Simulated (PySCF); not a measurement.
Isomers of C4H13NSi2.

All values: PBE0/pcSseg-1 (PySCF) at GFN2-xTB geometries, gas phase, one conformer each.

Question: Rank by HOMO energy, highest first.
A. `[CH3:1][SiH2:2][C@@H:3]1[CH2:4][CH2:5][Si@H:6]1[NH2:7]` with C1–Si2–C3–C4 177°, C5–Si6–N7–H 47° and -93°, Si2–C3–C4–C5 -138°, C3–C4–C5–Si6 13°, C4–C5–Si6–N7 -121°, Si2–C3–Si6–C5 131°
B. `[CH3:1][NH:2][Si:3]1([CH3:4])[CH2:5][SiH2:6][CH2:7]1` with C1–N2–Si3–C4 176°
C. `[CH3:1][CH2:2][Si@@H:3]1[CH2:4][CH2:5][Si@H:6]1[NH2:7]` with C1–C2–Si3–C4 168°, C5–Si6–N7–H 173° and -50°, C2–Si3–C4–C5 -132°, Si3–C4–C5–Si6 15°, C4–C5–Si6–N7 -126°, C2–Si3–Si6–C5 120°
D. `[CH2:1]=[CH:2][N:3]([CH2:4][CH3:5])[SiH2:6][SiH3:7]` with C1–C2–N3–C4 -170°, C2–N3–C4–C5 83°, C2–N3–Si6–Si7 -62°
E. `[SiH3:1][NH:2][SiH2:3][CH:4]1[CH2:5][CH2:6][CH2:7]1` with Si1–N2–Si3–C4 -37°, N2–Si3–C4–C5 77°, Si3–C4–C5–C6 104°, C4–C5–C6–C7 12°, C5–C6–C7–C4 -12°, Si3–C4–C7–C6 -105°

Answer: D (-5.87 eV), B (-6.46 eV), C (-6.75 eV), A (-6.94 eV), E (-7.18 eV).

Question: Rank by the lowest Hirshfeld charge on any atom, lowest value first.
A. `[CH2:1]=[CH:2][N:3]([CH2:4][CH3:5])[SiH2:6][SiH3:7]` with C1–C2–N3–C4 -170°, C2–N3–C4–C5 83°, C2–N3–Si6–Si7 -62°
B. `[CH3:1][NH:2][Si:3]1([CH3:4])[CH2:5][SiH2:6][CH2:7]1` with C1–N2–Si3–C4 176°
C. `[CH3:1][C:2]1([N:3]([SiH3:4])[SiH3:5])[CH2:6][CH2:7]1` with C1–C2–N3–Si4 80°
D. `[SiH3:1][SiH2:2][N:3]1[CH2:4][CH2:5][CH2:6][CH2:7]1` with Si1–Si2–N3–C4 -177°, Si2–N3–C4–C5 -103°, N3–C4–C5–C6 -23°, C4–C5–C6–C7 -3°, C5–C6–C7–N3 27°
E. `[SiH3:1][NH:2][SiH2:3][CH:4]1[CH2:5][CH2:6][CH2:7]1` with Si1–N2–Si3–C4 -37°, N2–Si3–C4–C5 77°, Si3–C4–C5–C6 104°, C4–C5–C6–C7 12°, C5–C6–C7–C4 -12°, Si3–C4–C7–C6 -105°
F. `[CH3:1][SiH2:2][C@@H:3]1[CH2:4][CH2:5][Si@H:6]1[NH2:7]` with C1–Si2–C3–C4 177°, C5–Si6–N7–H 47° and -93°, Si2–C3–C4–C5 -138°, C3–C4–C5–Si6 13°, C4–C5–Si6–N7 -121°, Si2–C3–Si6–C5 131°

Answer: E (-0.333 e), F (-0.315 e), B (-0.271 e), C (-0.255 e), D (-0.182 e), A (-0.162 e).

Question: Rank by the highest IAO charge on any atom, highest value first.
A. `[CH3:1][SiH2:2][C@@H:3]1[CH2:4][CH2:5][Si@H:6]1[NH2:7]` with C1–Si2–C3–C4 177°, C5–Si6–N7–H 47° and -93°, Si2–C3–C4–C5 -138°, C3–C4–C5–Si6 13°, C4–C5–Si6–N7 -121°, Si2–C3–Si6–C5 131°
B. `[CH2:1]=[CH:2][N:3]([CH2:4][CH3:5])[SiH2:6][SiH3:7]` with C1–C2–N3–C4 -170°, C2–N3–C4–C5 83°, C2–N3–Si6–Si7 -62°
C. `[SiH3:1][NH:2][SiH2:3][CH:4]1[CH2:5][CH2:6][CH2:7]1` with Si1–N2–Si3–C4 -37°, N2–Si3–C4–C5 77°, Si3–C4–C5–C6 104°, C4–C5–C6–C7 12°, C5–C6–C7–C4 -12°, Si3–C4–C7–C6 -105°
D. `[CH3:1][NH:2][Si:3]1([CH3:4])[CH2:5][SiH2:6][CH2:7]1` with C1–N2–Si3–C4 176°
E. `[CH3:1][C:2]1([N:3]([SiH3:4])[SiH3:5])[CH2:6][CH2:7]1` with C1–C2–N3–Si4 80°

Answer: D (+1.169 e), A (+1.015 e), C (+0.887 e), E (+0.725 e), B (+0.580 e).

All values together:

```
                   SMILES  μ (D)  HOMO (eV)  LUMO (eV)  lowest IAO charge (e)  highest IAO charge (e)  lowest Hirshfeld charge (e)  highest Hirshfeld charge (e)
N[Si@@H]1CC[C@@H]1C[SiH3]   0.95      -6.90       0.50             -0.827 (N)             +1.000 (Si)                   -0.311 (N)                   +0.393 (Si)
       C=C[SiH2]C[SiH2]NC   1.41      -6.54      -0.25             -0.836 (C)             +0.897 (Si)                 -0.250 (C/N)                   +0.355 (Si)
      CN[Si]1(C)C[SiH2]C1   1.43      -6.46       0.80             -0.870 (C)             +1.169 (Si)                   -0.271 (C)                   +0.423 (Si)
  CC1(N([SiH3])[SiH3])CC1   0.88      -6.90       0.45             -0.771 (N)             +0.725 (Si)                   -0.255 (N)                   +0.340 (Si)
     [SiH3]C[Si@@H]1CCCN1   0.85      -6.55       0.84             -0.842 (C)             +1.013 (Si)                   -0.251 (C)                   +0.386 (Si)
       C=CCC[SiH2]N[SiH3]   1.04      -7.26       0.23             -0.944 (N)             +0.897 (Si)                   -0.334 (N)                   +0.371 (Si)
     CC[Si@@H]1CC[Si@H]1N   1.07      -6.75       0.05             -0.841 (N)             +0.737 (Si)                   -0.323 (N)                   +0.299 (Si)
     C=CN(CC)[SiH2][SiH3]   1.60      -5.87      -0.28             -0.442 (N)             +0.580 (Si)                   -0.162 (C)                   +0.289 (Si)
 C[SiH2][C@@H]1CC[Si@H]1N   2.17      -6.94       0.92             -0.827 (N)             +1.015 (Si)                   -0.315 (N)                   +0.396 (Si)
      [SiH3]N[SiH2]CC1CC1   0.25      -7.15       0.45             -0.944 (N)             +0.900 (Si)                   -0.335 (N)                   +0.370 (Si)
      [SiH3][SiH2]N1CCCC1   1.29      -6.43      -0.15             -0.511 (N)             +0.594 (Si)                   -0.182 (N)                   +0.275 (Si)
      [SiH3]N[SiH2]C1CCC1   0.13      -7.18       0.40             -0.940 (N)             +0.887 (Si)                   -0.333 (N)                   +0.364 (Si)
```

Conformers: `[NH2:1][Si@@H:2]1[CH2:3][CH2:4][C@@H:5]1[CH2:6][SiH3:7]` with H–N1–Si2–C3 178° and 39°, C4–C5–C6–Si7 180°; `[CH2:1]=[CH:2][SiH2:3][CH2:4][SiH2:5][NH:6][CH3:7]` with C1–C2–Si3–C4 111°, C2–Si3–C4–Si5 -59°, Si3–C4–Si5–N6 -174°, C4–Si5–N6–C7 -179°; `[CH3:1][NH:2][Si:3]1([CH3:4])[CH2:5][SiH2:6][CH2:7]1` with C1–N2–Si3–C4 176°; `[CH3:1][C:2]1([N:3]([SiH3:4])[SiH3:5])[CH2:6][CH2:7]1` with C1–C2–N3–Si4 80°; `[SiH3:1][CH2:2][Si@@H:3]1[CH2:4][CH2:5][CH2:6][NH:7]1` with Si1–C2–Si3–C4 165°, C2–Si3–C4–C5 -103°, Si3–C4–C5–C6 -33°, C4–C5–C6–N7 44°, C5–C6–N7–Si3 -35°; `[CH2:1]=[CH:2][CH2:3][CH2:4][SiH2:5][NH:6][SiH3:7]` with C1–C2–C3–C4 -119°, C2–C3–C4–Si5 180°, C3–C4–Si5–N6 180°, C4–Si5–N6–Si7 -175°; `[CH3:1][CH2:2][Si@@H:3]1[CH2:4][CH2:5][Si@H:6]1[NH2:7]` with C1–C2–Si3–C4 168°, C5–Si6–N7–H 173° and -50°, C2–Si3–C4–C5 -132°, Si3–C4–C5–Si6 15°, C4–C5–Si6–N7 -126°, C2–Si3–Si6–C5 120°; `[CH2:1]=[CH:2][N:3]([CH2:4][CH3:5])[SiH2:6][SiH3:7]` with C1–C2–N3–C4 -170°, C2–N3–C4–C5 83°, C2–N3–Si6–Si7 -62°; `[CH3:1][SiH2:2][C@@H:3]1[CH2:4][CH2:5][Si@H:6]1[NH2:7]` with C1–Si2–C3–C4 177°, C5–Si6–N7–H 47° and -93°, Si2–C3–C4–C5 -138°, C3–C4–C5–Si6 13°, C4–C5–Si6–N7 -121°, Si2–C3–Si6–C5 131°; `[SiH3:1][NH:2][SiH2:3][CH2:4][CH:5]1[CH2:6][CH2:7]1` with Si1–N2–Si3–C4 -31°, N2–Si3–C4–C5 -178°, Si3–C4–C5–C6 153°; `[SiH3:1][SiH2:2][N:3]1[CH2:4][CH2:5][CH2:6][CH2:7]1` with Si1–Si2–N3–C4 -177°, Si2–N3–C4–C5 -103°, N3–C4–C5–C6 -23°, C4–C5–C6–C7 -3°, C5–C6–C7–N3 27°; `[SiH3:1][NH:2][SiH2:3][CH:4]1[CH2:5][CH2:6][CH2:7]1` with Si1–N2–Si3–C4 -37°, N2–Si3–C4–C5 77°, Si3–C4–C5–C6 104°, C4–C5–C6–C7 12°, C5–C6–C7–C4 -12°, Si3–C4–C7–C6 -105°.

Timing: 12 timed runs behind this (PBE0/pcSseg-1 NMR shielding; inputs of 20 atoms) took 34 to 93 s of wall time each (median 63 s), on one thread of various Arm Neoverse and Intel Xeon processors (where recorded). Some hosts were shared with other jobs, which can slow a run.
